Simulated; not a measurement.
System: scandium atom, Sc, net charge 0, doublet state.

Wanted: ionisation energy (to the triplet state of charge +1; each state is the SCF solution reached for its spin; for the doublet the Hartree-Fock reference is unstable and T1 is 0.027), in eV. Cores are frozen in the correlated levels unless marked. UHF or UKS for open shells. Spin-orbit coupling is left out. Frozen are the shells of the preceding noble gas and the d and f shells that filled before the atom's block. No relativistic terms. 

```
level                 program  ionisation energy (eV)
--------------------  -------  ----------------------
SVWN5/def2-TZVPD      unnamed                    6.49
PBE/def2-TZVPD        unnamed                    6.30
r2SCAN/def2-TZVPD     unnamed                    6.05
B3LYP/def2-TZVPD      unnamed                     ___
PBE0/def2-TZVPD       unnamed                     ___
BHLYP/def2-TZVPD      unnamed                    6.34
CAM-B3LYP/def2-TZVPD  unnamed                    6.41
wB97M-V/def2-TZVPD    unnamed                    6.38
wB97X-V/def2-TZVPD    unnamed                     ___
B2PLYP/def2-TZVPD     unnamed                    6.35
CCSD/def2-SVPD        unnamed                     ___
CCSD/def2-TZVPPD      unnamed                    6.32
CCSD/def2-QZVPPD      unnamed                    6.32
```

**Question.** Complete the blanks.

**Answer.** 
- B3LYP/def2-TZVPD, ionisation energy (eV): 6.46
- PBE0/def2-TZVPD, ionisation energy (eV): 6.24
- wB97X-V/def2-TZVPD, ionisation energy (eV): 6.20
- CCSD/def2-SVPD, ionisation energy (eV): 6.27

The program is an electronic-structure code.
